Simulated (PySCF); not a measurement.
C₅H₁₄OSi, SMILES CCCC[SiH2]OC (GFN2-xTB optimised geometry):

```
21

Si    -0.563    -0.037     0.000
C     -0.988    -0.967     1.589
C     -2.494    -1.083     1.789
C     -2.853    -1.833     3.070
C     -4.361    -1.944     3.263
O      1.060    -0.037     0.000
C      1.905     0.523    -0.955
H     -1.090    -0.708    -1.197
H     -1.090     1.336     0.000
H     -0.555    -1.968     1.568
H     -0.552    -0.461     2.452
H     -2.935    -1.599     0.934
H     -2.933    -0.083     1.824
H     -2.418    -2.835     3.034
H     -2.415    -1.314     3.926
H     -4.811    -0.956     3.321
H     -4.592    -2.482     4.180
H     -4.813    -2.476     2.429
H      2.935     0.344    -0.645
H      1.736     1.599    -1.041
H      1.739     0.069    -1.935
```

Method: PBE0/def2-SVP in PySCF 2.14.0.

What are the frontier orbital energies and the dipole moment?

HOMO-2 -8.79 eV, HOMO-1 -8.01 eV, HOMO -7.84 eV, LUMO 1.11 eV, LUMO+1 1.85 eV; dipole moment 0.47 D.

On the same geometry PBE/def2-SVP (PySCF) gives HOMO-2 -7.22 eV, HOMO-1 -6.62 eV, HOMO -6.26 eV, LUMO 0.23 eV, LUMO+1 0.99 eV; dipole moment 0.37 D.

Meta-Löwdin charges at PBE0/def2-SVP: Si1 0.86, C2 -0.41, C3 -0.16, C4 -0.16, C5 -0.30, O6 -0.60, C7 -0.08, H8 -0.14, H9 -0.14, H10 0.11, H11 0.11, H12 0.08, H13 0.08, H14 0.09, H15 0.09, H16 0.09, H17 0.10, H18 0.09, H19 0.11, H20 0.09, H21 0.09.
